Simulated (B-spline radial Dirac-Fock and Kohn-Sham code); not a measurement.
# M4 emission of Es⁶⁺

System: the Es⁶⁺ ion, [Rn] 5f7.

Calculated with a radial finite-basis atomic code, using one-electron (LDA, Dirac) transition rates at Dirac-Fock energies.

| line | multipole | energy (eV) | width (meV) | share (%) |
| --- | --- | --- | --- | --- |
| Mζ2 | E1 | 2925.9 | 11.7 | 3.96 |
| M4-N3 | E1 | 3279.5 | 0.916 | 0.311 |
| Mβ | E1 | 4055.5 | 261 | 88.5 |
| M4-O2 | E1 | 4264.3 | 2.87 | 0.976 |
| M4-O3 | E1 | 4354.4 | 0.229 | 0.0779 |
| M4-P2 | E1 | 4601.7 | 0.599 | 0.203 |
| M4-O6 | E1 | 4625.1 | 17.3 | 5.87 |

The listed lines hold 99.9 % of the radiative rate. The radiative width is 0.294 eV in the length form and 0.297 eV in the velocity form; the two differ because the transition energies are not eigenvalue differences of the potential that gave the orbitals.
